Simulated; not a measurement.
Reactions of `[SiH3]O[Si]Br`.

Gas-phase electronic energies from the program, PBE0-D4/def2-TZVP geometries. CCSD(T)/CBS is the MP2 limit (def2-TZVPP, def2-QZVPP) plus CCSD(T) − MP2 in def2-TZVPP, frozen cores. This one scheme is used for every species. Elements past krypton have def2 core potentials. For Br, In, Sb outer-core shells are correlated without core-valence functions, which leaves a few kJ/mol of doubt a bond. Scalar relativity is left out up to krypton. One conformer a species, not always the lowest.

**Question.** Order these by ΔE at CCSD(T)/CBS, lowest first. (Estimate.)
A. `[SiH3]O[Si]Br` + `[SH][In]([Cl])[Cl]` → `Cl[Si]Br` + `[SiH3][O][In]([SH])[Cl]`
B. `[SiH3]O[Si]Br` + `[NH2][SbH2]` → `[SiH3][NH][SbH2]` + `O[Si]Br`
C. `[SiH3]O[Si]Br` + `[OH][AlH2]` → `[AlH2][O][SiH3]` + `O[Si]Br`
D. `[SiH3]O[Si]Br` + `[SH][In]([Cl])[Cl]` → `[SiH3]O[Si]S` + `[Cl][In]([Cl])[Br]`
E. `[SiH3]O[Si]Br` + `[OH][SbH2]` → `[SiH3][O][SbH2]` + `O[Si]Br`
F. `[SiH3]O[Si]Br` + dimethylamine → `CN(C)[Si]Br` + silanol

**Answer.** C (-8.7 kJ/mol), E (-0.3 kJ/mol), D (+11.7 kJ/mol), F (+31.7 kJ/mol), B (+40.4 kJ/mol), A (+96.9 kJ/mol).

Largest T1 diagnostic: 0.015, for `[SiH3]O[Si]S`.

Wall times of runs on species here (3 to 11 atoms): PBE0-D4/def2-TZVPP single point (16 runs), 0.7 to 9.6 s each; PBE0-D4/def2-TZVP vibrational analysis (15 runs), 12 s to 3.2 min each. They ran on 2 to 4 threads of various AMD EPYC, Arm Neoverse and Intel Xeon processors (where recorded). Some hosts were shared, so the times are rough. The program was a development build.
